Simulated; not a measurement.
Computed with an electronic-structure code on PBE0-D4/def2-TZVP structures; ΔE is electronic, products minus reactants. CCSD(T)/CBS is the MP2 limit (def2-TZVPP, def2-QZVPP) plus CCSD(T) − MP2 in def2-TZVPP, frozen cores. DFT in def2-TZVPP. Elements past krypton have def2 core potentials. For Hf, In outer-core shells are correlated without core-valence functions, which leaves a few kJ/mol of doubt a bond. One conformer a species, not always the lowest.

Reaction (redistribution): `[F][Hf]([SH])([SH])[SH]` + `C[O][In]([F])[SH]` → `[F][Hf]([F])([SH])[SH]` + `C[O][In]([SH])[SH]`

`[F][Hf]([SH])([SH])[SH]`:

Cartesian coordinates in Å:
```
F -0.424 0.823 1.726
Hf -0.014 0.027 0.058
S 0.062 1.688 -1.710
S 2.143 -1.082 0.123
S -1.678 -1.629 -0.557
H 0.692 2.559 -0.895
H 1.888 -1.554 1.360
H -2.669 -0.833 -0.104
```

`C[O][In]([F])[SH]`:

Z-matrix (Å, degrees):
```
C
O 1 1.412
H 1 1.095 2 109.1
H 1 1.096 2 113.7 3 120.5
H 1 1.096 2 109.9 3 -118.4
In 2 1.961 1 121.8 3 -129.0
S 6 2.345 2 127.7 1 -178.3
F 6 1.948 2 111.8 1 2.3
H 7 1.345 6 92.1 2 0.5
```

`[F][Hf]([F])([SH])[SH]`:

```xyz
7

F     0.105    2.069    1.069
Hf   -0.431    0.492    0.172
F    -2.284    0.421   -0.199
S     0.263   -1.341    1.620
S     0.668    0.277   -1.992
H    -0.203   -2.245    0.735
H     1.881    0.327   -1.406
```

`C[O][In]([SH])[SH]`:

Cartesian coordinates in Å:
```
C -0.107 0.564 -1.572
O 0.777 0.028 -0.624
In 0.182 -0.454 1.203
S 1.865 -1.336 2.604
S -2.094 -0.110 1.776
H -0.941 -0.113 -1.809
H 0.445 0.738 -2.501
H -0.535 1.527 -1.260
H 2.785 -1.222 1.629
H -2.377 0.378 0.555
```

Problem. Is it downhill or uphill in electronic energy at CCSD(T)/CBS, and by how much? (Estimate.)

Solution. The calculation gave: Downhill: ΔE = -1.20 eV.

Problem. What do these levels give: LDA (SPW92), PBE0-D4, r2SCANh-D4, r2SCAN0-D4, PBE-QIDH, PBE0, RPA@PBE/def2-TZVPP, HF/def2-SVP, CCSD/def2-SVP, MP2/def2-TZVPP, CCSD/def2-TZVPP, SCS-MP2/def2-QZVPP? (Estimate.)

Solution. The calculation gave: LDA (SPW92) -1.26, PBE0-D4 -1.24, r2SCANh-D4 -1.24, r2SCAN0-D4 -1.26, PBE-QIDH -1.24, PBE0 -1.24, RPA@PBE/def2-TZVPP -1.19, HF/def2-SVP -1.34, CCSD/def2-SVP -1.29, MP2/def2-TZVPP -1.21, CCSD/def2-TZVPP -1.25, SCS-MP2/def2-QZVPP -1.19 eV.

Largest T1 diagnostic among the species: 0.016.

From PBE to PBE0 (25 % exact exchange), in def2-TZVPP and without D4, ΔE moves by −0.04 eV. In def2-TZVPP, CCSD(T) changes the Hartree–Fock value by +0.06 eV (the triples alone add +0.03 eV) and MP2 changes it by +0.07 eV. At CCSD(T), def2-SVP lies −0.07 eV from the extrapolated value and def2-TZVPP −0.03 eV.

Wall times of runs on species here (7 to 10 atoms): PBE0-D4/def2-TZVPP single point (4 runs), 2.5 to 4.5 s each; r2SCANh-D4/def2-TZVPP single point (4 runs), 3.9 to 7.5 s each; CCSD(T)/def2-SVP single point (4 runs), 5.5 to 11 s each; MP2/def2-QZVPP single point (4 runs), 11 to 30 s each; PBE0-D4/def2-TZVP vibrational analysis (4 runs), 90 s to 3.9 min each; CCSD(T)/def2-TZVPP single point (4 runs), 1.7 to 6.3 min each. They ran on 4 threads of various Arm Neoverse and Intel Xeon processors (where recorded). Some hosts were shared with other jobs. The program was a development build.
